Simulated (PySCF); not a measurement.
A GIAO shielding run with PySCF 2.14.0 with density-fitted response routines (density fitting, non-relativistic, gas phase) on `[H]/N=C\[SiH2]/C=N/C`, C3H8N2Si:

```
$ OMP_NUM_THREADS=1 python probes_run.py task.json out

{"job": {"kind": "nmr", "xc": "PBE0", "basis": "aug-cc-pVDZ", "pop": true}, "charge": 0, "multiplicity": 1}
C     -2.741519     0.220844     0.133991
N     -1.430225    -0.100169    -0.352462
C     -0.547003     0.811227    -0.405139
Si     1.199027     0.372987    -0.978083
C      2.291290     0.103148     0.557197
N      3.338136     0.753219     0.876036
H     -3.485457    -0.028842    -0.640067
H     -2.972933    -0.421564     0.999190
H     -2.865774     1.282289     0.427963
H     -0.779560     1.850425    -0.072009
H      1.807473     1.509345    -1.741208
H      1.149138    -0.861849    -1.811421
H      1.977449    -0.695151     1.259065
H      3.549677     1.470127     0.169603
```

Hardware: 1 thread of an Arm Neoverse V2, shared host. The job also computes population analyses, field gradients.

**Question.** How large is the calculation?

**Answer.** 54 electrons, 214 basis functions and 714 auxiliary functions.

**Question.** How long does it take, and how much memory does it need?

**Answer.** 25 s of wall time, with 13 SCF cycles and 5 response iterations; peak memory 0.93 GiB. Times on a shared host scatter by some tens of per cent.

**Question.** And these other runs on the same molecule and hardware: GIAO shielding at PBE0/6-311+G(2d,p); GIAO shielding at PBE0/6-31G*; GIAO shielding at PBE0/IGLO-III; GIAO shielding at PBE0/cc-pVDZ; GIAO shielding at PBE0/cc-pVTZ; GIAO shielding at PBE0/def2-SVP?

**Answer.** PBE0/6-311+G(2d,p): 218 functions, 21 s; PBE0/6-31G*: 104 functions, 7.7 s; PBE0/IGLO-III: 299 functions, 41 s; PBE0/cc-pVDZ: 128 functions, 11 s; PBE0/cc-pVTZ: 296 functions, 41 s; PBE0/def2-SVP: 128 functions, 8.9 s.
